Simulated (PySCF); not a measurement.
Job file and geometry (Å, from PBE0-D3(BJ)/def2-TZVP) of an NMR shielding run on SMILES C1(=O)N(C)CCC1, C5H9NO, GIAO wB97X-D/pcSseg-2 NMR shielding, non-relativistic, gas phase in PySCF 2.14.0, density-fitted response routines; density fitting, a coarse starting grid and PySCF grid level 2 are the driver's defaults:

```
$ OMP_NUM_THREADS=1 python probes_run.py task.json out

{"job": {"kind": "nmr", "xc": "wB97X-D", "basis": "pcSseg-2", "pop": false}, "charge": 0, "multiplicity": 1}
C      2.097635    -0.200432     0.299160
N      0.681239    -0.142757     0.096125
C      0.060126     0.859665    -0.733093
C     -1.398851     0.402126    -0.806514
C     -1.592949    -0.401194     0.473576
C     -0.197408    -0.866292     0.842889
O      0.098235    -1.704714     1.666336
H      2.478137     0.737150     0.720281
H      2.621041    -0.392726    -0.642453
H      2.301866    -1.011384     0.997864
H      0.156728     1.856975    -0.280443
H      0.536488     0.899757    -1.717149
H     -1.532822    -0.244179    -1.676438
H     -2.087599     1.240638    -0.906379
H     -1.958202     0.216908     1.299933
H     -2.267363    -1.251347     0.379515
```

Question: Write the output of this run.

Answer: 
```
coarse grid: 13160 points
cycle   1  E = -325.8042645614  dE =  1.402e+00  |g| = 8.813e-01  |ddm| = 2.669e+00
cycle   2  E = -325.5969549745  dE =  2.073e-01  |g| = 1.423e+00  |ddm| = 1.639e+00
cycle   3  E = -325.9565008954  dE = -3.595e-01  |g| = 9.150e-02  |ddm| = 1.073e+00
cycle   4  E = -325.9578609567  dE = -1.360e-03  |g| = 5.554e-02  |ddm| = 9.217e-02
cycle   5  E = -325.9584716313  dE = -6.107e-04  |g| = 1.008e-02  |ddm| = 4.228e-02
cycle   6  E = -325.9584948988  dE = -2.327e-05  |g| = 4.379e-03  |ddm| = 1.068e-02
cycle   7  E = -325.9585000858  dE = -5.187e-06  |g| = 1.007e-03  |ddm| = 5.582e-03
final grid: 126592 points
cycle   8  E = -325.9625673190  dE = -3.797e-04  |g| = 7.617e-03  |ddm| = 7.500e-02
cycle   9  E = -325.9625719235  dE = -4.604e-06  |g| = 6.761e-03  |ddm| = 1.276e-02
cycle  10  E = -325.9625810763  dE = -9.153e-06  |g| = 1.555e-03  |ddm| = 4.551e-03
cycle  11  E = -325.9625814331  dE = -3.568e-07  |g| = 9.060e-04  |ddm| = 1.401e-03
cycle  12  E = -325.9625815737  dE = -1.406e-07  |g| = 1.843e-04  |ddm| = 7.925e-04
cycle  13  E = -325.9625815805  dE = -6.781e-09  |g| = 5.341e-05  |ddm| = 1.619e-04
cycle  14  E = -325.9625815815  dE = -9.920e-10  |g| = 1.538e-05  |ddm| = 1.440e-04
converged SCF energy = -325.9625815815

GIAO shielding tensors (ppm)
atom      isotropic    diamagn.    paramagn.     s11        s22        s33       span
  0 C      156.123     240.212     -84.089    129.409    152.556    186.404     56.995
  1 N      135.314     327.016    -191.702     19.309    155.322    231.311    212.002
  2 C      133.932     244.251    -110.319    106.350    127.813    167.634     61.283
  3 C      164.378     240.689     -76.310    149.922    168.512    174.700     24.778
  4 C      152.143     244.028     -91.885    130.958    151.900    173.573     42.615
  5 C        2.318     252.616    -250.298    -82.456     23.603     65.807    148.262
  6 O      -48.446     395.892    -444.338   -338.883   -173.489    367.036    705.919
  7 H       29.572      29.383       0.190     24.738     27.385     36.594     11.857
  8 H       29.461      29.377       0.085     24.621     27.468     36.295     11.675
  9 H       27.426      29.318      -1.892     23.057     27.354     31.867      8.810
 10 H       28.435      31.551      -3.116     24.167     27.146     33.991      9.824
 11 H       28.462      30.968      -2.506     24.443     27.360     33.582      9.139
 12 H       29.760      30.063      -0.303     24.687     28.082     36.510     11.823
 13 H       29.801      28.864       0.937     25.838     27.178     36.386     10.548
 14 H       29.499      29.869      -0.370     25.637     27.995     34.864      9.227
 15 H       29.493      28.963       0.530     25.410     27.997     35.072      9.663
```

Question: Turn these shieldings into chemical shifts. Referencing at the same level of theory: 13C (σ = 186.29 ppm), 1H (σ = 31.63 ppm) against TMS; NH3 for 15N (σ = 262.16 ppm); 17O (σ = 328.24 ppm) vs H2O.

Answer: Averaging equivalent atoms: C 5: 184.0; C 2: 52.4; C 4: 34.1; C 0: 30.2; C 3: 21.9; N 1: 126.8; O 6: 376.7; H 10/11: 3.19; H 7/8/9: 2.81; H 14/15: 2.14; H 12/13: 1.85 ppm. Unscaled 17O shifts of doubly bonded oxygen tend to come out too high, by tens of ppm or more. Experimental scales use liquid or dissolved standards, which lie at an offset from isolated NH3 (liquid NH3: subtract about 20 ppm) and H2O (liquid H2O: subtract about 36 ppm).

Size and cost of the density-fitted run: 378 basis functions, 74 s wall time on 1 thread of an Arm Neoverse V2, shared host; peak memory 1.8 GiB.
